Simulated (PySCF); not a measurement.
PySCF was given this input:
```python
from pyscf import gto, scf, mcscf
import numpy

mol = gto.M(
    atom='''
N    -0.00000000   -0.00000000   -1.04210898
P     0.00000000    0.00000000    1.09768812
''',
    basis='6-31g*',
    spin=2,
    verbose=4,
)

mf = scf.ROHF(mol)
mf.kernel()
mc = mcscf.CASSCF(mf, 4, 2)
mc.fix_spin_(ss=2.0)
mc.kernel()
occ = numpy.linalg.eigvalsh(mc.fcisolver.make_rdm1(mc.ci, mc.ncas, mc.nelecas))[::-1]
ss = mc.fcisolver.spin_square(mc.ci, mc.ncas, mc.nelecas)[0]
print('natural occupations', occ.round(4), ' <S^2>', round(ss, 4))
```

Q: What does this run give for the SCF-reference Mulliken (on the basis functions themselves) charges in atom order, number of basis functions, nuclear repulsion energy, SCF-reference dipole moment?

A: 
The SCF-reference Mulliken (on the basis functions themselves) charges in atom order is N1 -0.35, P2 0.35 and the number of basis functions comes out as 32. The nuclear repulsion energy comes out as 25.9668 Eh and the SCF-reference dipole moment is 2.48 D.

The charges and dipole belong to a triplet ROHF state that isn't the lowest at this stretched bond length: the SCF converged at -394.8881 Eh, though an earlier cycle had reached -394.9010 Eh. The lowest triplet state can have a different dipole and charges.
